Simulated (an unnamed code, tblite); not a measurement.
Cost and result up the ladder for Cu(AsH3)(vinyl) (C2H6AsCu) (10 atoms). Total charge 0; singlet. Geometry: PBE0-D4/def2-SVP.

```xyz
10

Cu    0.334   -0.121   -0.063
As    2.048    1.150    0.849
H     2.286    2.564    0.370
H     3.484    0.685    0.751
H     2.062    1.458    2.329
C    -1.070   -1.166   -0.816
C    -2.384   -0.909   -0.704
H    -0.830   -2.068   -1.404
H    -2.775   -0.045   -0.150
H    -3.156   -1.547   -1.160
```

The unnamed code on 4 threads of Arm Neoverse V2 on a shared host; xTB runs through tblite. Times are rough, summed over both states, and most runs start from the orbitals of an earlier one. B2PLYP/def2-TZVP serves as the yardstick here, not as an exact answer. Differences are given only for rows in sets of like size (and for xTB, whose basis is part of the method), since another set adds its own error. The other state is a triplet at its own geometry.

The 6-31G sets use Cartesian d functions. The xTB rows come from tblite. B3LYP takes the VWN-RPA correlation. Correlated methods freeze 20 core orbitals; core or outer-core shells of As are correlated, in sets that lack core-valence functions.

Second-order perturbation terms are unreliable where d shells bring near-degenerate states, and here B2PLYP/def2-TZVP lies more than 0.4 eV from the median of the functionals without such a term.

Correlated methods converge slowly with the basis.

xTB has no spin-polarisation term.

```csv
level,functions,wall time,triplet − singlet (eV),difference from B2PLYP/def2-TZVP (eV),remarks
GFN2-xTB,32,–,4.16,1.07,–
GFN1-xTB,38,–,3.30,0.20,–
HF/6-31G,88,2.4 s,0.06,–,–
B3LYP-D4/6-31G,88,4.9 s,1.92,–,–
PBE-D4/def2-TZVP,191,6 s,2.48,-0.62,–
BLYP-D4/def2-TZVP,191,6.4 s,2.51,-0.58,–
PBE0-D4/def2-TZVP,191,11 s,2.55,-0.54,–
RPA@PBE/def2-TZVP,191,12 s,2.60,-0.49,test for broken spin undecided (singlet)
CAM-B3LYP-D4/def2-TZVP,191,13 s,2.78,-0.31,–
r2SCAN-D4/def2-TZVP (with forces),191,16 s,2.38,-0.71,–
B2PLYP/def2-TZVP,191,17 s,3.09,0.00,test for broken spin undecided (singlet)
BHLYP-D4/def2-TZVP,191,17 s,2.60,-0.49,–
ωB97M-V/def2-TZVP,191,33 s,2.84,-0.26,–
```
